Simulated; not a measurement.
System: CsAu (charge 0, singlet). SMILES: [Cs][Au]
Coordinates optimised at B3LYP-D3(BJ)/def2-TZVP:
```xyz
2

Cs     0.0000     0.0000    -1.8835
Au     0.0000     0.0000     1.3113
```
Charge 0, spin multiplicity 1.

Quantity: vertical electron affinity (to the doublet state of charge -1; a negative value means that the extra electron is unbound and the number depends on the basis; each state is the SCF solution reached for its spin; for the singlet T1 is 0.032), in eV. Valence correlation only, unless marked. Open shells are spin-unrestricted. Spin-orbit coupling is left out. The frozen core is the preceding noble-gas configuration, with the filled d and f shells of earlier blocks. The outer core of K, Ca and their heavier congeners is not correlated, a term that matters for these elements. In def2 rows, elements after Kr have scalar-relativistic effective core potentials. Anions need diffuse functions: def2-D sets add few. 

| level | program | vertical electron affinity (eV) |
|---|---|---|
| SVWN5/def2-TZVPD | unnamed code | [?] |
| PBE/def2-TZVPD | unnamed code | 0.51 |
| r2SCAN/def2-TZVPD | unnamed code | [?] |
| B3LYP/def2-TZVPD | unnamed code | 0.51 |
| PBE0/def2-TZVPD | unnamed code | [?] |
| BHLYP/def2-TZVPD | unnamed code | 0.39 |
| CAM-B3LYP/def2-TZVPD | unnamed code | 0.46 |
| wB97M-V/def2-TZVPD | unnamed code | 0.27 |
| wB97X-V/def2-TZVPD | unnamed code | 0.36 |
| wB97X/def2-TZVPD | unnamed code | 0.34 |
| CCSD/def2-SVPD | unnamed code | [?] |
| CCSD/def2-TZVPPD | unnamed code | 0.34 |
| CCSD/def2-QZVPPD | unnamed code | 0.36 |

Task: Fill in the missing entries.

Result: 
- SVWN5/def2-TZVPD, vertical electron affinity (eV): 0.57
- r2SCAN/def2-TZVPD, vertical electron affinity (eV): 0.44
- PBE0/def2-TZVPD, vertical electron affinity (eV): 0.49
- CCSD/def2-SVPD, vertical electron affinity (eV): 0.35
